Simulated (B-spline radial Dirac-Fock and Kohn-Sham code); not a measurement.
Model: Dirac-Fock energy differences between relaxed states, corrected for Breit and QED terms. Program: a radial atomic solver. No correlation.

Q: Identify the element and charge state from the binding energies below (tabulated ground configuration; the least bound level is included).

```csv
level,binding energy (eV)
K,27078.8
L1,5326.2
L2,5050.8
M1,1961.8
"M2,3",1830.9
```

A: Ag³⁰⁺: Z = 47 with 17 electrons, [Ne] 3s2 3p5. The hydrogen-like estimate √(E/Ry) = 44.6 for the K level lies 2.4 below Z (screening lowers it, relativity raises it); the outermost level, at 1830.9 eV, fixes the charge.

Q: An atom or ion in its tabulated ground configuration has these computed binding energies (the last is its least bound level). Which is it?

```
level  binding energy (eV)
   M1               4601.7
   M3               3697.9
   M4               3185.8
   M5               3064.6
   N4                806.6
   N7                474.8
 O4,5                283.3
```

A: At¹⁴⁺: Z = 85 with 71 electrons, [Xe] 4f14 5d3.

Q: An atom or ion in its tabulated ground configuration has these computed binding energies (the last is its least bound level). Which is it?

```
level  binding energy (eV)
   2s               1860.8
2p1/2               1692.5
2p3/2               1661.1
   3s                553.1
3p1/2                492.0
3p3/2                486.2
   3d                406.1
```

A: Ge¹³⁺: Z = 32 with 19 electrons, [Ar] 3d1.
